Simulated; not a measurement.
Stepwise reaction of `BOC` with hydrogen fluoride, as a gas-phase model of exchange steps in deposition or etching. ΔE in kJ/mol; ΔG adds harmonic PBE0-D4 terms to CCSD(T)/CBS, at 1 bar.

Calculated with an electronic-structure code (gas phase, PBE0-D4/def2-TZVP geometries, no zero-point term in ΔE). CBS: MP2 limit from def2 TZ/QZ plus the TZ coupled-cluster correction, frozen cores. This one scheme is used for every species. Functionals use def2-TZVPP. B3LYP here is the variant with VWN-RPA as its local correlation; programs differ in this. One conformer a species, not always the lowest.

| step | reaction | PBE-D4 | B3LYP-D4 | ωB97M-V | CCSD(T)/CBS | ΔG(600 K) |
| --- | --- | --- | --- | --- | --- | --- |
| 1 | `BOC` + H–F → `COBF` + H₂ | -129.8 | -133.3 | -133.2 | -125.6 | -125.3 |

**Question.** Give the row of step 2, `COBF` + H–F → `COB(F)F` + H₂. (Estimate.)

**Answer.** The calculation gave: 
```
step                       reaction  PBE-D4  B3LYP-D4  ωB97M-V  CCSD(T)/CBS  ΔG(600 K)
   2  `COBF` + H–F → `COB(F)F` + H₂  -114.3    -120.1   -120.2       -113.5     -115.4
```

**Question.** By hand: ΔE of the 2 steps together at CCSD(T)/CBS.

**Answer.** (-125.6) + (-113.5) = -239.1 kJ/mol, or -119.5 kJ/mol a step.

In ΔE each step is higher than the one before. All are downhill at CCSD(T)/CBS. ΔG lies between -125.3 and -115.4 kJ/mol a step. PBE-D4 differs from CCSD(T)/CBS by -4.2 to -0.8 kJ/mol a step. Isolated molecules leave out the surface, adducts and barriers. Largest T1 diagnostic: 0.014.

Wall times of runs on species here (2 to 8 atoms): PBE-D4/def2-TZVPP single point (5 runs), 0.1 to 2.5 s each; B3LYP-D4/def2-TZVPP single point (5 runs), 0.1 to 3.4 s each; PBE0-D4/def2-TZVP relaxation (5 runs), 0.15 to 45 s each; PBE0-D4/def2-TZVP vibrational analysis (5 runs), 0.15 s to 1.9 min each. They ran on 2 to 4 threads of Arm Neoverse V1 (where recorded). Some hosts were shared, so the times are rough. The program was a development build.
